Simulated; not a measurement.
Program: an electronic-structure code.

input.yaml

```yaml
accuracy: low
crystal:
  lattice:
    - [7.398, 0.0, 0.0]
    - [-3.699, 6.406856, 0.0]
    - [0.0, 0.0, 12.0]
  atoms:
    - { symbol: C, position: [-0.00015582, -0.00059853, 0.08461128] }
    - { symbol: C, position: [0.22455467, 0.11500182, 0.084833] }
    - { symbol: C, position: [0.00286524, 0.33241572, 0.08749871] }
    - { symbol: C, position: [0.22877236, 0.44591407, 0.08590857] }
    - { symbol: C, position: [0.01397033, 0.67029675, 0.08681017] }
    - { symbol: C, position: [0.2318287, 0.78315975, 0.0873119] }
    - { symbol: C, position: [0.3345429, 0.00175896, 0.0874391] }
    - { symbol: C, position: [0.55506943, 0.11452219, 0.08790917] }
    - { symbol: C, position: [0.3398427, 0.33523862, 0.08402165] }
    - { symbol: C, position: [0.56088582, 0.44828863, 0.08787941] }
    - { symbol: C, position: [0.33963442, 0.67030622, 0.08639041] }
    - { symbol: C, position: [0.56067994, 0.78101763, 0.09371471] }
    - { symbol: C, position: [0.67214636, 0.00608834, 0.09556295] }
    - { symbol: C, position: [0.8897767, 0.11481244, 0.08717662] }
    - { symbol: C, position: [0.67468947, 0.33602678, 0.08501202] }
    - { symbol: C, position: [0.89285245, 0.44568874, 0.08934077] }
    - { symbol: C, position: [0.6770144, 0.6733406, 0.08937408] }
    - { symbol: C, position: [0.89587832, 0.78091794, 0.0919467] }
basis:
  ecutwfc: 420.0
kpoints:
  mp_grid: { grid: [2, 2, 1] }
hamiltonian:
  xc: pbe
scf:
  occupations: { method: fermi_dirac, width: 0.02 }
  lower_state_search: "off"
  max_iter: 53
md:
  timestep: 6
  n_steps: 25
  ensemble: nve
  temperature: 450.0
  initial_velocities: maxwell_boltzmann
  seed: 248352
  masses: [{ species: C, mass: 0.0 }]
```

Run as:

```bash
$ dft run input.yaml --threads 1 --pin off --max-ram 3072MiB --backend cpu --events-out ev --progress --plain --runs-dir out
```

Task: What does the program answer?

Result: The program refused the input.

```
Error: invalid value for `md.masses[].mass`: must be finite and > 0; got 0 u
```

Run time: the PBE dynamics run behind this (18 atoms in its input) lasted 0.02 s of wall time on one thread of Intel Xeon Platinum 8488C (Sapphire Rapids). The host was shared, so the time is rough. The program was a development build.
